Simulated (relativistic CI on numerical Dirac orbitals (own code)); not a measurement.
Level scheme of Bk⁴⁺

Calculated at this level of theory: Dirac-Coulomb-Breit CI, KLI orbitals optimised for each configuration, model QED, valence Slater integrals scaled by 0.7 (own radial code, finite nucleus).

Configurations in the expansion (outside the closed core [Rn]): 5f7.

The lowest level is 5f7 8S°_7/2, with 68 % of that term; Hund's rules for 5f7 give 8S° with J = 7/2, in agreement.

```csv
No.,Configuration,Term,J,E (cm⁻¹),%,Lifetime (s),jj configuration (%)
1,5f7,8S°,7/2,0.0,68,,5f5/2^4 5f7/2^3 (33)
2,5f7,4D°,7/2,14424.6,15,2.93e-02,5f7/2 (71)
3,5f7,6P°,5/2,19270.5,37,1.65e-02,5f5/2^5 5f7/2^2 (61)
4,5f7,6I°,7/2,20263.2,34,3.33e-02,5f5/2^5 5f7/2^2 (62)
5,5f7,6I°,9/2,21120.9,36,9.82e-02,5f5/2^5 5f7/2^2 (78)
6,5f7,6P°,3/2,22051.8,53,1.03e+00,5f5/2^4 5f7/2^3 (44)
7,5f7,6I°,17/2,23042.4,54,,5f5/2^5 5f7/2^2 (58)
8,5f7,6I°,11/2,23896.0,58,8.78e-01,5f5/2^5 5f7/2^2 (44)
9,5f7,6I°,13/2,24974.9,61,1.23e+01,5f5/2^5 5f7/2^2 (40)
10,5f7,6I°,15/2,25550.0,70,1.64e+00,5f5/2^4 5f7/2^3 (51)
11,5f7,6D°,9/2,25619.1,35,6.64e-02,5f5/2^4 5f7/2^3 (65)
12,5f7,4D°,7/2,27570.7,24,2.83e-02,5f5/2^5 5f7/2^2 (50)
13,5f7,4G°,5/2,29380.7,22,2.12e-02,5f5/2^5 5f7/2^2 (49)
14,5f7,6I°,7/2,30133.7,26,1.53e-02,5f5/2^4 5f7/2^3 (47)
15,5f7,6P°,5/2,31012.5,32,2.03e-02,5f5/2^4 5f7/2^3 (42)
16,5f7,6D°,1/2,31028.8,87,3.87e-02,5f5/2^4 5f7/2^3 (53)
17,5f7,6G°,11/2,31168.8,31,1.69e-01,5f5/2^4 5f7/2^3 (45)
18,5f7,6D°,3/2,31689.3,48,3.77e-02,5f5/2^4 5f7/2^3 (53)
19,5f7,4G°,9/2,31745.7,17,1.09e-01,5f5/2^5 5f7/2^2 (53)
20,5f7,4N°,17/2,32095.3,30,5.70e-02,5f5/2^4 5f7/2^3 (54)
21,5f7,6G°,3/2,32627.7,32,4.48e-02,5f5/2^4 5f7/2^3 (59)
22,5f7,4H°,13/2,33993.3,19,6.72e-02,5f5/2^5 5f7/2^2 (54)
23,5f7,4G°,11/2,34075.7,23,5.79e-02,5f5/2^5 5f7/2^2 (52)
24,5f7,6G°,13/2,34955.3,43,2.62e-01,5f5/2^4 5f7/2^3 (42)
25,5f7,4G°,9/2,35730.9,22,2.50e-02,5f5/2^4 5f7/2^3 (43)
26,5f7,4F°,7/2,35876.6,20,4.04e-02,5f5/2^4 5f7/2^3 (47)
27,5f7,4D°,1/2,36088.0,50,8.96e-02,5f5/2^4 5f7/2^3 (46)
28,5f7,6G°,7/2,36705.4,27,1.99e-02,5f5/2^4 5f7/2^3 (53)
29,5f7,4N°,19/2,37124.1,46,1.21e-01,5f5/2^4 5f7/2^3 (93)
30,5f7,4L°,13/2,37819.9,33,4.34e-02,5f5/2^4 5f7/2^3 (84)
31,5f7,4N°,23/2,37852.9,56,,5f5/2^4 5f7/2^3 (90)
32,5f7,4I°,15/2,37955.1,26,6.13e-02,5f5/2^5 5f7/2^2 (57)
33,5f7,6G°,5/2,38643.5,27,3.58e-02,5f5/2^4 5f7/2^3 (65)
34,5f7,4G°,9/2,38830.1,21,1.28e-01,5f5/2^4 5f7/2^3 (49)
35,5f7,4K°,11/2,39058.3,34,2.88e-02,5f5/2^4 5f7/2^3 (82)
36,5f7,4L°,15/2,39238.7,51,3.51e-02,5f5/2^4 5f7/2^3 (80)
37,5f7,4N°,21/2,39665.3,65,2.21e+00,5f5/2^4 5f7/2^3 (73)
38,5f7,4H°,7/2,39828.8,34,1.46e-02,5f5/2^4 5f7/2^3 (58)
39,5f7,6F°,5/2,39949.9,26,6.55e-02,5f5/2^4 5f7/2^3 (50)
40,5f7,4H°,11/2,40551.9,30,3.53e-02,5f5/2^4 5f7/2^3 (82)
41,5f7,6G°,3/2,40566.5,29,4.14e-02,5f5/2^4 5f7/2^3 (48)
42,5f7,4H°,9/2,41047.9,27,2.74e-02,5f5/2^4 5f7/2^3 (67)
43,5f7,4F°,5/2,41449.5,22,1.53e-02,5f5/2^3 5f7/2^4 (44)
44,5f7,4N°,17/2,41486.6,34,2.96e-02,5f5/2^3 5f7/2^4 (60)
45,5f7,2P°,3/2,41837.3,18,1.73e-02,5f5/2^5 5f7/2^2 (40)
```

Energies count from the lowest computed level; ° marks odd parity; lifetimes are radiative, by E1, M1, E2, M2 decay to levels of this space only; some are left blank where a channel outside the calculation adds to the decay or the decay crosses a small, uncertain gap. Filled j subshells are mostly left out of the jj labels.

The mean weight of the leading LS term, summed over parents, in these 45 levels is 37 %, and that of the leading jj configuration (from the same eigenvectors) 57 %, so jj coupling describes them better and the LS labels are nominal.

One configuration and one scale for all Slater integrals: terms of lower spin can come out thousands of cm⁻¹ low, and their order can be wrong.

LS names give the leading component of a level, which can be under half, so a name can repeat, a term be missing and a line seem to break the LS rules.

The run behind this took 0.38 s of wall time on one thread (processor not recorded).
